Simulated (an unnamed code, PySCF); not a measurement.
Reaction 2 R1 → P1, each structure at its B3LYP-D3(BJ)/def2-TZVP stationary point, reached from a drawn start (curvature not checked).
R1: H2 (SMILES [H][H]), charge 0, multiplicity 1.
P1, H4 (SMILES [H][H].[H][H]) (charge 0, multiplicity 1, Z-matrix in Å and degrees):
```
H
H 1 0.7439
H 1 3.7200 2 90.00
H 3 0.7439 1 90.00 2 0.00
```

P less R. No zero-point or thermal terms. One arrangement of each flexible species, with no search for the lowest. No counterpoise correction.

Codes used: the unnamed code with Gaussian orbitals; PySCF for the D3/D4 terms. Each number belongs to the level named beside it.

PBE/def2-TZVPPD gives -0.06 kcal/mol for the reaction energy.

Question: Where do these levels fall relative to PBE: PBE-D3(BJ)/def2-TZVPPD, r2SCAN/def2-TZVPPD, PBE0/def2-TZVPPD, wB97M-V/def2-TZVPPD, B2PLYP/def2-TZVPPD, MP2/aug-cc-pVQZ, CCSD(T)/aug-cc-pVQZ.

Answer: PBE-D3(BJ)/def2-TZVPPD -0.06; r2SCAN/def2-TZVPPD 0.16; PBE0/def2-TZVPPD 0.03; wB97M-V/def2-TZVPPD 0.03; B2PLYP/def2-TZVPPD 0.10; MP2/aug-cc-pVQZ 0.04; CCSD(T)/aug-cc-pVQZ 0.03 kcal/mol. 6 of 7 lie above PBE; the widest gap is to r2SCAN/def2-TZVPPD.
